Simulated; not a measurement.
Results of a calculation; reference values are marked as such.
Kinetic energies: the exact non-interacting value of the Kohn-Sham orbitals and orbital-free approximations, in hartree. Species: Pd [Kr] 4d10; Ar3+ [Ne] 3s2 3p3; Li [He] 2s1; Sr2+ [Kr]. Level of theory: non-relativistic Kohn-Sham, r2SCAN, spin-polarised, spherical densities, point nucleus; meta-GGA in the generalised Kohn-Sham scheme (a radial shooting solver on a logarithmic mesh with Libxc functionals). Every spin shell is full or empty, so the densities are truly spherical. Functionals are evaluated on that one density, not self-consistently.

functional,Pd,Ar3+,Li,Sr2+
exact,4938.13,523.926,7.43996,3131.15
Thomas-Fermi,4670.7,486.87,6.6897,2951.2
von Weizsacker,2110.0,309.48,7.2453,1426.5
TF + vW,6780.8,796.35,13.935,4377.8
TF + vW/9,4905.2,521.26,7.4947,3109.8
TF + vW/5,5092.8,548.76,8.1388,3236.6
LC94,4942.2,524.93,7.4770,3133.5
APBEK,4945.2,525.56,7.4729,3135.8
revAPBEK,4954.4,527.35,7.5372,3142.3
Perdew 92,4905.6,521.32,7.4963,3110.1
Thakkar,4912.1,523.62,7.4963,3116.6
Pearson,4892.2,516.36,7.1481,3099.6
PG1,5708.9,649.39,11.194,3659.8
DePristo-Kress,4934.8,524.46,7.4353,3129.8
Ernzerhof,4919.6,524.40,7.7073,3120.1

Timing: 4 timed runs behind this needed 0.18 to 0.29 s of wall time each, on one thread (processor not recorded).
